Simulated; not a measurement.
One change: `C#C[Si](C)(Cl)Cl` becomes `C#C[Si](C)(C)Cl`.

PBE0-D4/def2-TZVP geometries, multiplicity 1.

```tsv
property	`C#C[Si](C)(Cl)Cl`
HOMO energy (B3LYP/def2-TZVPP) / eV	-8.34
HOMO–LUMO gap (PBE0/def2-TZVPP) / eV	8.04
LUMO energy (ωB97M-V/def2-TZVPP) / eV	1.50
LUMO energy (PBE0/def2-TZVPP) / eV	-0.57
HOMO–LUMO gap (PBE/def2-TZVPP) / eV	5.83
LUMO energy (PBE/def2-TZVPP) / eV	-1.51
```

Problem. Give the same properties after the change, and the shifts. (Best estimate.)

Solution. The calculation gave: 
| property | `C#C[Si](C)(C)Cl` | shift |
| --- | --- | --- |
| HOMO energy (B3LYP/def2-TZVPP) / eV | -7.97 | 0.37 |
| HOMO–LUMO gap (PBE0/def2-TZVPP) / eV | 8.00 | -0.04 |
| LUMO energy (ωB97M-V/def2-TZVPP) / eV | 1.84 | 0.34 |
| LUMO energy (PBE0/def2-TZVPP) / eV | -0.20 | 0.37 |
| HOMO–LUMO gap (PBE/def2-TZVPP) / eV | 5.81 | -0.02 |
| LUMO energy (PBE/def2-TZVPP) / eV | -1.15 | 0.36 |

B3LYP here is the variant with VWN-RPA as its local correlation; programs differ in this.

Positive LUMOs are unbound, so they and the gaps depend on the basis.

Wall times of runs on species here (10 to 13 atoms): PBE0-D4/def2-TZVPP single point (2 runs), 2.3 to 6 s each on 2 to 4 threads, plus one NVIDIA H100 GPU for one of the runs; PBE0-D4/def2-TZVP vibrational analysis, 3.4 min on 4 threads. They ran on AMD EPYC 7R13 or Arm Neoverse V2. The hosts and some GPUs were shared, and the program was a development build.
